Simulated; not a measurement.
All-electron atom: the helium ion He+ in 2p1 (not the ground configuration).

Method: non-relativistic Kohn-Sham, B86b exchange with PBE correlation, spin-polarised, spherical densities, point nucleus; open shells are filled with parallel spins first; computed with a radial shooting solver on a logarithmic mesh with Libxc functionals.

Energy parts (hartree):
| part | energy |
|---|---|
| total | -0.50361 |
| kinetic | 0.49829 |
| electron-nucleus | -0.99816 |
| Hartree | 0.18191 |
| exchange-correlation | -0.18565 |

Orbitals (lengths in bohr, moments of r in powers of bohr; r(max) is where P^2 peaks):
orbital  occ.  eigenvalue (hartree)  r(max)   <r^2>     <r>
1s up       0              -1.76057  0.5301  0.8242  0.7865
2p up       1              -0.37437   1.997   7.497   2.498

The highest occupied level is 2p up at -10.187 eV. The configuration is held as typed, so some empty levels lie below it. The density falls to 0.001 e/bohr^3 at r = 3.60 bohr. Summed over all electrons, <r^2> = 7.497 bohr^2, which gives a Langevin (diamagnetic) susceptibility term of -5.94 x 10^-6 cm^3/mol.

Timing: the calculation behind this took 0.03 s of wall time on one thread (processor not recorded).
